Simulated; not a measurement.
Results of a calculation; reference values are marked as such.
Species: Li I. Configuration: [He] 2s1.

Level of theory: Dirac Kohn-Sham, LDA (Slater exchange, Perdew-Wang correlation), spin-unpolarised, spherical densities, finite nucleus; Fermi nuclear charge, rms radius 2.444 fm (a radial shooting solver on a logarithmic mesh with Libxc functionals).

Energy parts (eV):
part                    energy
total                 -199.606
kinetic                196.994
electron-nucleus      -460.253
Hartree                108.606
exchange-correlation   -44.953

Orbitals (lengths in bohr, moments of r in powers of bohr; <r^-3> diverges for s and p1/2; r(90%) holds 90 % of the orbital's charge):
orbital  occ.  eigenvalue (eV)  <r^-3>     <r>  r(90%)   <1/r>
1s1/2       2         -51.1130       -  0.5887    1.07   2.642
2s1/2       1          -2.8737       -   3.933    6.22  0.3537

The highest occupied level is 2s1/2 at -2.874 eV. Summed over all electrons, <r^2> = 19.42 bohr^2, which gives a Langevin (diamagnetic) susceptibility term of -15.4 x 10^-6 cm^3/mol. For comparison, the ionisation energy in NIST's Atomic Spectra Database is 5.392 eV (measured). In exact Kohn-Sham theory the highest level is minus the ionisation energy, but local and semilocal functionals leave it too shallow, through self-interaction and a potential that decays too fast; potentials with the right tail come closer. The density falls to 0.001 e/bohr^3 at r = 4.15 bohr.

Beside tabulated values, note that spin-unpolarised runs miss the spin-polarisation part of the exchange energy of open shells.

Cost: the calculation behind this needed 0.03 s of wall time on one thread (processor not recorded).
